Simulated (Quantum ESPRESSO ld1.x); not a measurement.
Values are calculated unless marked as measured or tabulated.
Ac+, configuration [Hg] 6p5 7s2 7p1 (not the ground configuration). Level of theory: scalar-relativistic Kohn-Sham, LDA (Slater exchange, Perdew-Zunger correlation), spin-polarised, spherical densities, point nucleus; open shells are filled with parallel spins first (ld1.x of Quantum ESPRESSO 7.5).

Radial electron density D(r) = 4 pi r^2 rho(r):

r (bohr)  D(r) (e/bohr)   spin D(r)
0.001742          38.02  -0.0000205
0.002061          46.31  -0.0000124
0.002418          55.33  0.00000520
0.002838          65.38   0.0000401
0.00333           76.25    0.000104
0.003908          87.57    0.000214
0.004623          99.36    0.000412
0.005426          109.7    0.000725
0.006367          118.4     0.00122
0.007472          124.4     0.00200
0.008839          127.2     0.00325
0.01037           126.2     0.00500
0.01217           122.2     0.00747
0.01428           116.9      0.0108
0.01676           112.7      0.0149
0.01983           112.9      0.0199
0.02327           119.9      0.0244
0.02731           133.6      0.0276
0.03204           151.2      0.0279
0.0376            166.6      0.0237
0.04448           173.1      0.0146
0.0522            166.7     0.00423
0.06126           151.8    -0.00194
0.07189           138.8     0.00277
0.08436           138.1      0.0203
0.0998            151.4      0.0433
0.1171            164.2      0.0515
0.1374            160.3      0.0345
0.1613            136.5     0.00609
0.1893            109.0     0.00204
0.2239            98.77      0.0452
0.2627            108.5      0.0943
0.3083            116.7      0.0879
0.3618            105.5      0.0262
0.4246            78.28     0.00108
0.5023            51.84      0.0923
0.5894            39.47       0.214
0.6917            35.24       0.213
0.8117            30.62      0.0726
0.9525            23.24     -0.0139
1.127             15.68       0.160
1.322             10.96       0.516
1.552             8.110       0.793
1.821             5.846       0.795
2.154             3.721       0.562
2.528             2.292       0.333
2.966             1.567       0.244
3.481             1.242       0.274
4.085            0.9732       0.313
4.832            0.6342       0.279
5.671            0.3345       0.186
6.655            0.1363      0.0913
7.81            0.04173      0.0323
9.165          0.009313     0.00799
10.84          0.001313     0.00121
12.72         0.0001337    0.000129

D(r) has 4 maxima, at r = 0.00913, 0.0445, 0.124, 0.308 bohr, and minima at 0.0182, 0.0785, 0.220 bohr, inside which lie 1.85, 10.89, 30.13 electrons.

Timing: the calculation behind this needed 2.1 s of wall time on one thread (processor not recorded).
